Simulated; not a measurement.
`C[N](C)[Ga]([NH2])[OH]` and `C[N](C)[Ga]([NH2])[NH2]` differ in one atom or group.

PBE0-D4/def2-TZVP geometries, multiplicity 1. Each molecule was computed in one conformer, which needn't be the lowest.

Scalar relativity is left out up to krypton.

| property | `C[N](C)[Ga]([NH2])[OH]` |
| --- | --- |
| HOMO–LUMO gap (ωB97M-V/def2-TZVPP) / eV | 10.07 |
| HOMO–LUMO gap (PBE0/def2-TZVPP) / eV | 6.10 |
| LUMO energy (PBE/def2-TZVPP) / eV | -0.97 |
| size of the dipole moment (PBE/def2-TZVPP) / D | 1.59 |
| LUMO energy (ωB97M-V/def2-TZVPP) / eV | 1.61 |
| HOMO energy (ωB97M-V/def2-TZVPP) / eV | -8.46 |

Task: What does the change do to each property? (Best estimate.)

Result: The calculation gave: 
```csv
property,`C[N](C)[Ga]([NH2])[NH2]`,shift
HOMO–LUMO gap (ωB97M-V/def2-TZVPP) / eV,9.92,-0.15
HOMO–LUMO gap (PBE0/def2-TZVPP) / eV,6.06,-0.04
LUMO energy (PBE/def2-TZVPP) / eV,-0.67,0.30
size of the dipole moment (PBE/def2-TZVPP) / D,1.30,-0.29
LUMO energy (ωB97M-V/def2-TZVPP) / eV,1.76,0.15
HOMO energy (ωB97M-V/def2-TZVPP) / eV,-8.16,0.30
```

With PBE0 the HOMO rises by 0.30 eV and the LUMO rises by 0.25 eV, so the gap narrows by about 0.05 eV. PBE moves the HOMO by 0.28 eV and ωB97M-V by 0.30 eV. Dipoles are sizes alone; their direction can turn.

Positive LUMOs are unbound, so they and the gaps depend on the basis.

Wall times of runs on species here (15 to 16 atoms): wB97M-V/def2-TZVPP single point (2 runs), 4.6 to 18 s each; PBE0-D4/def2-TZVP vibrational analysis, 4.1 min. They ran on one NVIDIA H100 GPU, with 2 threads of AMD EPYC 7R13 (where recorded). Some hosts and some GPUs were shared, so the times are rough. The program was a development build.
